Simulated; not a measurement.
Reactions of C₈H₁₈, SMILES `CCCCC(C)(C)C`.

Isolated molecules relaxed with PBE0-D4/def2-TZVP; ΔE leaves out vibrations. CBS: MP2 limit from def2 TZ/QZ plus the TZ coupled-cluster correction, frozen cores. This one scheme is used for every species. def2 core potentials past Kr. For As, Ga, Zr outer-core shells are correlated without core-valence functions, which leaves a few kJ/mol of doubt a bond. Scalar relativity is left out up to krypton. One conformer a species, not always the lowest.

| reaction | CCSD(T)/CBS(def2) (eV) |
| --- | --- |
| `CCCCC(C)(C)C` + `[SH][GaH][Cl]` → `C[S][GaH][Cl]` + `CCCCC(C)C` | 0.21 |
| `CCCCC(C)(C)C` + `N[Si](F)(F)F` → `CC(C)(C)N[Si](F)(F)F` + `CCCC` | ? |
| `CCCCC(C)(C)C` + `CCCCN` → `CCCCNCCCC` + `CC(C)C` | 0.30 |
| `CCCCC(C)(C)C` + `SCc1ccccc1` → `CCSCc1ccccc1` + `CCC(C)(C)C` | -0.01 |
| `CCCCC(C)(C)C` + `[F][GaH][F]` → `CC(C)(C)[CH2][Ga]([F])[F]` + propane | ? |
| `CCCCC(C)(C)C` + `CCCCCCCO` → `CCCCCCCCCCO` + `CC(C)(C)C` | -0.02 |
| `CCCCC(C)(C)C` + `[SiH3][AsH2]` → `C[AsH][SiH3]` + `CCCC(C)(C)C` | -0.08 |
| `CCCCC(C)(C)C` + `[NH2][Zr]([F])([F])[F]` → `CC(C)(C)[NH][Zr]([F])([F])[F]` + `CCCC` | 0.08 |
| `CCCCC(C)(C)C` + `O[SiH](Cl)Cl` → `CO[SiH](Cl)Cl` + `CCCC(C)(C)C` | ? |
| `CCCCC(C)(C)C` + CH₄ → `CCC(C)(C)C` + propane | 0.10 |

Task: Fill in the missing values. (Estimate.)

Result: the program gave: `CCCCC(C)(C)C` + `N[Si](F)(F)F` → `CC(C)(C)N[Si](F)(F)F` + `CCCC`: +0.21 eV; `CCCCC(C)(C)C` + `[F][GaH][F]` → `CC(C)(C)[CH2][Ga]([F])[F]` + propane: -0.51 eV; `CCCCC(C)(C)C` + `O[SiH](Cl)Cl` → `CO[SiH](Cl)Cl` + `CCCC(C)(C)C`: +0.55 eV.

Largest T1 diagnostic: 0.017, for `[NH2][Zr]([F])([F])[F]`.

Wall times of runs on species here (4 to 33 atoms): PBE0-D4/def2-TZVP relaxation (27 runs), 0.85 to 71 s each on 2 to 10 threads, plus one NVIDIA H100 GPU for 13 of the runs; PBE0-D4/def2-TZVP vibrational analysis (13 runs), 1.7 s to 3.1 min each on 2 to 4 threads, plus one NVIDIA H100 GPU for one of the runs. They ran on various AMD EPYC, Arm Neoverse and Intel Xeon processors (where recorded). Some hosts and some GPUs were shared, and the program was a development build.
